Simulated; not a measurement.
Reactions of `[SiH3]CC=[Se]`.

Program: an electronic-structure code. Geometries: PBE0-D4/def2-TZVP. ΔE: electronic, gas phase. CBS: MP2 limit from def2 TZ/QZ plus the TZ coupled-cluster correction, frozen cores. This one scheme is used for every species. DFT in def2-TZVPP. B3LYP here is the variant with VWN-RPA as its local correlation; programs differ in this. For Se outer-core shells are correlated without core-valence functions, which leaves a few kJ/mol of doubt a bond. Scalar relativity is left out up to krypton. Each species was taken in one conformer, which may not be the lowest.

```tsv
reaction	CCSD(T)/CBS(def2) (kcal/mol)
`[SiH3]CC=[Se]` + `OC(O)=S` → `OC(=S)OC[SiH3]` + `C=[Se]`	21.6
`[SiH3]CC=[Se]` + `[NH2][Zn][OH]` → `[NH2][Zn][O][SiH3]` + `CC=[Se]`	-25.5
`[SiH3]CC=[Se]` + `PS` → `PSC=[Se]` + `C[SiH3]`	-3.2
`[SiH3]CC=[Se]` + `COB(O)O` → `COB(O)O[SiH3]` + `CC=[Se]`	-17.7
`[SiH3]CC=[Se]` → `CC=[Se]` + `[SiH2]`	57.0
`[SiH3]CC=[Se]` + `Cl[SiH]1[AlH][S]1` → `[SiH3][SiH]1[AlH][S]1` + `ClCC=[Se]`	37.4
`[SiH3]CC=[Se]` + H₂ → `CC=[Se]` + SiH₄	-4.2
`[SiH3]CC=[Se]` + `[AlH2][NH][SiH3]` → `[AlH2][N]([SiH3])[SiH3]` + `CC=[Se]`	?
`[SiH3]CC=[Se]` + H–F → `FCC=[Se]` + SiH₄	?
`[SiH3]CC=[Se]` + `NN` → `NN[SiH3]` + `CC=[Se]`	?
```

(1) Fill in the missing values. (Estimate.)

Largest T1 diagnostic: 0.017, for `[NH2][Zn][OH]`.

Results:

(1) The calculation gave: `[SiH3]CC=[Se]` + `[AlH2][NH][SiH3]` → `[AlH2][N]([SiH3])[SiH3]` + `CC=[Se]`: -12.3 kcal/mol; `[SiH3]CC=[Se]` + H–F → `FCC=[Se]` + SiH₄: +24.8 kcal/mol; `[SiH3]CC=[Se]` + `NN` → `NN[SiH3]` + `CC=[Se]`: -8.7 kcal/mol.

Wall-clock times of runs on species here (2 to 13 atoms): PBE0-D4/def2-TZVPP single point (24 runs), 0.05 to 6.5 s each on 2 to 4 threads, plus one NVIDIA H100 GPU for 2 of the runs; PBE0-D4/def2-TZVP vibrational analysis (21 runs), 0.15 s to 5 min each on 2 to 4 threads. They ran on various AMD EPYC, Arm Neoverse and Intel Xeon processors (where recorded). Some hosts and some GPUs were shared, so the times are rough. The program was a development build.
